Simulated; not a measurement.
Consider the formal exchange of groups at a Ga–C bond: `OC[CH2][GaH2]` + `C/C=N/C` → `C/N=[C](\C)[GaH2]` + `CCO`.

Isolated molecules relaxed with PBE0-D4/def2-TZVP; ΔE leaves out vibrations. CCSD(T)/CBS adds triple-zeta CCSD(T) − MP2 to the extrapolated MP2 energy (def2 sets, frozen cores). Double bonds are as drawn, so ΔE can hold a change between cis and trans. For Ga outer-core shells are correlated without core-valence functions, which leaves a few kJ/mol of doubt a bond. Scalar relativity is left out up to krypton. Each species was taken in one conformer, which may not be the lowest. Close contacts that the SMILES don't draw, and that count in the energies: Ga···O 2.21 Å in `OC[CH2][GaH2]`.

| species | CCSD(T)/def2-TZVPP energy (Eh) |
| --- | --- |
| `OC[CH2][GaH2]` | -2078.85561 |
| `C/C=N/C` | -172.95863 |
| `C/N=[C](\C)[GaH2]` | -2096.99573 |
| `CCO` | -154.80018 |

(1) Work out ΔE.

Largest T1 diagnostic among the species: 0.012.

Answers

(1) ΔE = (-2096.99573) + (-154.80018) − (-2078.85561) − (-172.95863) = 0.01833 Eh = +48.1 kJ/mol. CCSD(T)/CBS gives +45.1 kJ/mol.

In def2-TZVPP, CCSD(T) changes the Hartree–Fock value by +4.9 kJ/mol (the triples alone add −0.1 kJ/mol) and MP2 changes it by +6.3 kJ/mol. From PBE to PBE0 (25 % exact exchange), in def2-TZVPP and without D4, ΔE moves by +3.6 kJ/mol.

Wall-clock times of runs on species here (9 to 13 atoms): PBE0-D4/def2-TZVPP single point (4 runs), 1.9 to 3.1 s each on 2 to 4 threads, plus one NVIDIA H100 GPU for one of the runs; PBE0-D4/def2-TZVP vibrational analysis (3 runs), 63 s to 2.5 min each on 2 to 4 threads. They ran on various AMD EPYC, Arm Neoverse and Intel Xeon processors (where recorded). Some hosts and some GPUs were shared with other jobs. The program was a development build.
